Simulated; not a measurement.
Results of a calculation; reference values are marked as such.
Q: All-electron atom: Ds in [Hg] 5f14 6p4 6d9 7s1 7p2 (a chosen configuration; the ground configuration is not known). Code: a radial shooting solver on a logarithmic mesh with Libxc functionals. Model: Dirac Kohn-Sham, SOGGA, spin-unpolarised, spherical densities, point nucleus; open shells are shared between the two j in proportion to 2j + 1. Some entries of the table are withheld. Estimate them.

orbital,occ.,eigenvalue (hartree),<r> (bohr),r(max) (bohr)
1s1/2,2,-6741.497,0.01008,0.005467
2s1/2,2,-1358.024,0.04146,0.03565
2p1/2,2,-1314.479,0.03248,0.02363
2p3/2,4,-953.2921,0.04557,0.03534
3s1/2,2,-361.7911,0.1098,0.1026
3p1/2,2,-342.5250,0.1020,0.09375
3p3/2,4,-255.5181,0.1253,0.1165
3d3/2,4,-228.2764,0.1069,0.08818
3d5/2,6,-213.1526,0.1133,0.09377
4s1/2,2,-102.3206,0.2359,0.2274
4p1/2,2,-93.32268,0.2322,0.2223
4p3/2,4,-68.72140,0.2751,0.2641
4d3/2,4,-55.55703,0.2667,0.2501
4d5/2,6,-51.53109,0.2782,0.2610
4f5/2,6,(1),0.2578,0.2139
4f7/2,8,(2),0.2631,0.2185
5s1/2,2,-26.20116,0.4689,0.4544
5p1/2,2,-22.30407,0.4786,0.4603
5p3/2,4,-15.36610,0.5640,0.5398
5d3/2,4,-9.92755,0.5993,0.5598
5d5/2,6,-8.94050,0.6253,0.5825
6s1/2,2,-4.78689,0.9675,0.9081
6p1/2,1.33333,-3.43536,1.040,0.9592
5f5/2,6,-2.58947,0.7399,0.6344
5f7/2,8,-2.39043,0.7577,0.6473
6p3/2,2.66667,-2.03092,1.271,1.153
6d3/2,3.6,-0.54833,1.669,(3)
7s1/2,1,-0.47014,2.401,2.090
6d5/2,5.4,-0.43644,1.791,(4)
7p1/2,0.666667,-0.20095,3.018,2.477
7p3/2,1.33333,-0.08753,4.204,3.323

A: 
(1) 4f5/2 eigenvalue (hartree): -34.22704
(2) 4f7/2 eigenvalue (hartree): -33.05208
(3) 6d3/2 r(max) (bohr): 1.392
(4) 6d5/2 r(max) (bohr): 1.473

Cost: the calculation behind this took 0.3 s of wall time on one thread (processor not recorded).
